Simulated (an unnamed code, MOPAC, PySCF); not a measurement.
Si29H34O (one Si=O double bond), neutral singlet in the gas phase. 

Z-matrix (Å, degrees):
```
Si
Si 1 2.3498
Si 1 2.3510 2 110.36
Si 1 2.3529 2 108.65 3 118.99
Si 1 2.3529 2 108.65 4 122.01
Si 5 2.3553 1 109.20 2 -178.43
H 6 1.5107 5 109.31 1 177.08
Si 6 2.3532 7 109.31 5 113.64
H 8 1.5066 6 113.62 7 45.01
H 8 1.5430 9 105.92 6 115.83
Si 10 2.1284 8 151.48 9 -180.00
O 11 1.5658 10 98.86 8 179.99
Si 8 2.3532 9 113.62 10 115.84
H 13 1.5107 8 109.31 9 -45.00
Si 6 2.3556 7 110.92 8 120.27
H 15 1.5042 6 110.71 7 50.35
H 15 1.5104 16 108.03 6 118.50
Si 4 2.3556 1 110.68 2 -59.78
H 18 1.5113 4 108.00 1 179.95
Si 13 2.3556 14 110.92 8 -120.27
H 20 1.5042 13 110.71 14 -50.36
H 20 1.5104 21 108.03 13 -118.50
Si 5 2.3556 1 110.68 2 59.79
H 23 1.5113 5 108.00 1 -179.96
Si 4 2.3562 1 110.17 2 62.84
H 25 1.5092 4 109.89 1 178.24
Si 5 2.3562 1 110.17 2 -62.84
H 27 1.5092 5 109.89 1 -178.23
Si 23 2.3580 24 110.26 5 -122.63
H 29 1.5040 23 112.04 24 49.77
H 29 1.5103 30 108.17 23 118.69
Si 18 2.3580 19 110.25 4 122.61
H 32 1.5040 18 112.03 19 -49.81
H 32 1.5103 33 108.17 18 -118.69
Si 32 2.3580 33 112.55 34 -118.69
H 35 1.5115 32 109.90 33 52.41
Si 29 2.3580 30 112.56 31 118.68
H 37 1.5115 29 109.90 30 -52.35
Si 18 2.3586 19 110.10 4 -121.78
H 39 1.5045 18 111.80 19 49.96
H 39 1.5103 40 108.11 21 -179.71
Si 39 2.3585 40 112.49 21 -61.20
H 42 1.5115 39 109.86 40 -52.75
Si 23 2.3586 24 110.10 5 121.78
H 44 1.5045 23 111.81 24 -49.97
H 44 1.5103 45 108.11 16 179.80
Si 44 2.3585 45 112.48 16 61.30
H 47 1.5115 44 109.86 45 52.75
Si 20 2.3600 21 113.33 40 59.35
H 49 1.5113 20 109.54 21 50.08
Si 47 2.3611 48 109.74 3 123.55
H 51 1.5036 47 112.49 48 -48.81
H 51 1.5110 52 107.83 47 -117.61
Si 42 2.3611 43 109.74 3 -123.55
H 54 1.5036 42 112.50 43 48.78
H 54 1.5110 55 107.83 52 -179.91
Si 2 2.3615 1 108.26 3 -179.99
H 57 1.5116 2 108.90 1 179.99
Si 57 2.3614 58 109.22 2 124.64
H 59 1.5045 57 112.74 58 -50.99
H 59 1.5097 60 108.14 33 -176.26
Si 57 2.3614 58 109.22 2 -124.60
H 62 1.5045 57 112.73 58 51.05
H 62 1.5097 63 108.14 30 176.29
```
Charge 0, multiplicity 1.

All levels are single points at this geometry (PBE-D3(BJ)/def2-SVP); Pople sets use spherical d functions. Orbital energies aren't observables, and empty levels follow the basis.

```tsv
level	HOMO (eV)	LUMO (eV)	gap (eV)	dipole (D)	vertical IE, Delta-SCF (eV)
B3LYP-D3(BJ)/def2-SVP in the unnamed code	-6.34	-2.34	4.01	5.26	7.50
CAM-B3LYP-D3(BJ)/def2-SVP in the unnamed code	-7.69	-1.17	6.52	5.48	–
PBE-D3(BJ)/def2-SVP in the unnamed code	-5.47	-2.96	2.50	4.79	7.24
HF/STO-3G in PySCF	-5.41	6.41	11.82	3.98	–
PM3 in MOPAC	-8.13	-2.86	5.27	3.20	–
PM6 in MOPAC	-8.31	-2.71	5.60	5.24	–
```

The unnamed code is a first-principles code.
